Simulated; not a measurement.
All-electron atom: neutral americium in [Rn] 5f7 7s2.

Calculated with a radial shooting solver on a logarithmic mesh with Libxc functionals: Dirac Kohn-Sham, PBEsol, spin-unpolarised, spherical densities, finite nucleus; open shells are shared between the two j in proportion to 2j + 1; Fermi nuclear charge, rms radius 5.9048 fm.

Energy parts (eV):
part                       energy
total                  -829640.38
kinetic                1032552.14
electron-nucleus      -2156839.79
Hartree                 308273.80
exchange-correlation    -13626.54

Orbitals (lengths in bohr, moments of r in powers of bohr; <r^-3> diverges for s and p1/2; r(90%) holds 90 % of the orbital's charge):
orbital  occ.  eigenvalue (eV)  <r^-3>  r(90%)       <r^4>      <r>
1s1/2       2        -125037.9       -  0.0242   1.654e-07  0.01302
2s1/2       2        -23641.66       -  0.0854  0.00002206  0.05381
2p1/2       2        -22853.36       -  0.0737  0.00001245  0.04334
2p3/2       4        -18361.57   39720  0.0878  0.00002484  0.05398
3s1/2       2        -6028.457       -   0.207   0.0007831   0.1403
3p1/2       2        -5662.372       -   0.199   0.0006585   0.1314
3p3/2       4        -4618.784    9990   0.226    0.001088   0.1505
3d3/2       4        -4033.805    1784   0.201   0.0006826   0.1295
3d5/2       6        -3825.821    1347   0.209   0.0007866   0.1351
4s1/2       2        -1563.134       -   0.435     0.01564   0.3040
4p1/2       2        -1395.209       -   0.437     0.01575   0.3015
4p3/2       4        -1118.631    2683   0.489     0.02476   0.3389
4d3/2       4        -850.1033   452.9   0.495     0.02547   0.3342
4d5/2       6        -799.7562   332.3   0.510     0.02880   0.3452
4f5/2       6        -446.1807   83.72   0.512     0.02901   0.3314
4f7/2       8        -432.6970   78.01   0.519     0.03077   0.3367
5s1/2       2        -350.6859       -   0.885      0.2707   0.6270
5p1/2       2        -283.5939       -   0.924      0.3197   0.6493
5p3/2       4        -215.4315   658.0    1.04      0.5088   0.7292
5d3/2       4        -116.7150   93.09    1.18      0.8351   0.8091
5d5/2       6        -106.5666   67.15    1.22      0.9602   0.8372
6s1/2       2         -50.4962       -    1.98       6.750    1.390
6p1/2       2         -31.0410       -    2.25       11.28    1.557
6p3/2       4         -20.4300   95.68    2.66       21.94    1.825
7s1/2       2          -3.9197       -    5.98       553.4    4.058
5f5/2       3          -3.1448   7.640    2.20       14.96    1.339
5f7/2       4          -1.9913   6.793    2.34       21.53    1.406

The highest occupied level is 5f7/2 at -1.991 eV. The electron density at the nucleus is 7.871e+06 e/bohr^3. For comparison, the ionisation energy in NIST's Atomic Spectra Database is 5.974 eV (measured). In exact Kohn-Sham theory the highest level is minus the ionisation energy, but local and semilocal functionals leave it too shallow, through self-interaction and a potential that decays too fast; potentials with the right tail come closer. The density falls to 0.001 e/bohr^3 at r = 5.19 bohr. Summed over all electrons, <r^2> = 96.04 bohr^2, which gives a Langevin (diamagnetic) susceptibility term of -76.1 x 10^-6 cm^3/mol.

Beside tabulated values, note that spin-unpolarised runs miss the spin-polarisation part of the exchange energy of open shells.

Timing: the calculation behind this took 0.28 s of wall time on one thread (processor not recorded).
